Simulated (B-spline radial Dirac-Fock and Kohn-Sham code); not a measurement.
**Binding energies of Bh³⁴⁺**

System: bohrium as Bh³⁴⁺, configuration [Xe] 4f14 5d5 (predicted ground configuration); nuclear rms radius 5.9733 fm (A = 270).

Level of theory: Dirac-Fock ΔSCF + Breit + QED; a radial finite-basis atomic code. Correlation and solid-state effects are left out. Energies are counted from the vacuum level.

All terms are in eV, carry their sign (relaxation lowers the binding energy) and add up to the binding energy; ⟨r⟩ is the mean radius of the orbital in the initial state.

```csv
subshell,−ε (Koopmans),relaxation,Breit,QED,binding energy,⟨r⟩ (bohr)
1s,171310.4,-105.47,-828.88,-444.96,169931.1,0.011
2s,35124.0,-55.94,-113.03,-82.00,34873.1,0.044
2p1/2,34093.1,-63.29,-187.82,-13.98,33828.0,0.035
2p3/2,25696.2,-53.05,-85.86,-12.05,25545.2,0.047
3s,10162.0,-26.44,-24.38,-18.87,10092.3,0.116
3p1/2,9682.1,-28.47,-40.31,-3.77,9609.5,0.107
3p3/2,7653.4,-23.26,-17.48,-3.52,7609.1,0.129
3d3/2,6920.6,-27.37,-16.79,1.11,6877.5,0.111
3d5/2,6556.5,-25.80,-11.33,0.29,6519.7,0.117
4s,3606.7,-8.00,-6.60,-5.34,3586.7,0.247
4p1/2,3377.4,-8.36,-10.80,-0.94,3357.3,0.243
4p3/2,2796.8,-6.17,-4.20,-0.93,2785.5,0.282
4d3/2,2440.8,-6.80,-3.65,0.34,2430.7,0.274
4d5/2,2341.3,-6.22,-2.22,0.12,2332.9,0.285
4f5/2,1877.1,-7.44,-0.99,0.38,1869.0,0.264
4f7/2,1848.4,-7.12,-0.32,0.28,1841.2,0.269
5s,1606.9,-1.27,-2.13,-1.68,1601.8,0.478
5p1/2,1499.0,-1.30,-3.31,-0.28,1494.1,0.484
5p3/2,1316.1,-0.90,-1.28,-0.29,1313.6,0.546
5d,1140.6,-0.80,-0.78,0.07,?,0.578
```

Question: Which binding energy belongs in the row of 5d?

Answer: 1139.1 eV, the sum of the terms in that row (to rounding).

For the deepest level, K (1s), the Breit terms make up -0.488 % of the binding energy, QED -0.262 % and orbital relaxation -0.062 %.

Spin-orbit splittings: 2p 8282.8 eV, 3p 2000.4 eV, 3d 357.9 eV, 4p 571.8 eV, 4d 97.75 eV, 4f 27.80 eV, 5p 180.5 eV.

Going to the tabulated ground configuration of the next ion removes an electron from O4,5 (5d), computed at 1139.1 eV. NIST lists 1126 ± 5 eV as the ionisation energy of this species (theoretical), -13.13 eV from the computed value. Where a p, d or f shell is open in either ion the computed value averages over both j values and all terms, while the table refers to the lowest levels; that difference holds spin-orbit splitting (largest in heavy or highly charged ions), term energies where several electrons share open shells, and correlation, and it can reach 10 % or more.
